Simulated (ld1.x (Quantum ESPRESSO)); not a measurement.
## Building the TM potential for uranium (PBEsol, scalar-relativistic).

| Property | Result |
| --- | --- |
| Element | uranium (U) |
| Generator | ld1.x (Quantum ESPRESSO) 7.5 |
| Type | norm-conserving Troullier–Martins (Kleinman–Bylander form) |
| Functional | PBEsol |
| Relativity | scalar-relativistic |
| Frozen core | [Xe] 4f14 5d10 6s2 |
| Valence charge | 12 |
| Reference configuration | 5f3 6p6 6d1 7s2 7p0 |
| Partial waves | 7s (bound): rc 3.50 bohr; 6p (bound): rc 2.30 bohr; 5f (bound): rc 1.90 bohr; 6d (bound): rc 2.30 bohr |
| Local potential | the d channel |
| Core correction | Bessel-smoothed model core inside 0.90 bohr |

- Cutoffs needed: 80 Ry and 90 Ry (the cutoffs (Ry, on a coarse ladder) from which the occupation-weighted sum of valence levels, in a spherical-Bessel basis at the reference potential, stays within 10 and 1 mRy of its value at 400 Ry)
- Ghost test: ghost state, extra bound levels that the all-electron valence spectrum of the same l lacks: s at -3.6 eV; a true bound ghost makes a file unfit for plane-wave use (spherical-Bessel basis up to 400 Ry, 20 bohr box)
- Configuration tests: 3 of 7 tests not solved or not reliable; not counted: 5f4 6p6 6d0 7s1 7p0 (solver errors, printed error -935 eV); 5f3 6p6 6d2 7s1 7p0 (solver errors, printed error -2.4 eV); 5f3 6p6 6d1.5 7s1.5 7p0 (solver errors, printed error -887 eV)

Cost: the run behind this took 3.5 s of wall time on one thread (processor not recorded).
